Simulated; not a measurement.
The gradient vanishes at this geometry of CH6, reached from a start meant as CH6, here in pieces CH4 + H + H (point group D2d).

```xyz
7

C      0.0000     0.0000     0.0000
H      0.0000    -0.5928     0.9343
H      0.0000    -0.5928    -0.9343
H      0.9343     0.5928     0.0000
H      0.0000     1.8069     0.0000
H     -0.9343     0.5928     0.0000
H      0.0000    -1.8069     0.0000
```
Charge 0, spin multiplicity 1.

Q: Is this stationary point a minimum or a saddle point for CAM-B3LYP/def2-TZVP, restricted as run? Give the evidence from the Hessian.

A: Saddle of order 2, 954i, 954i cm⁻¹. Vibrational wavenumbers (cm⁻¹): 954i, 954i, 216, 665, 665, 916 (the lowest ones). The lowest imaginary mode moves mainly H5, H4, H6, H2, H3. Stepping along the imaginary modes and relaxing lowers the energy by 650.4 kJ/mol: it ends as a complex of CH4 + H2 (closest contact H3···H6 3.0 Å), SMILES C.[H][H], and the point group is then C3v (minimum of the loosely bound pieces). At the end point: Distances between the pieces and their soft modes are only loosely converged.
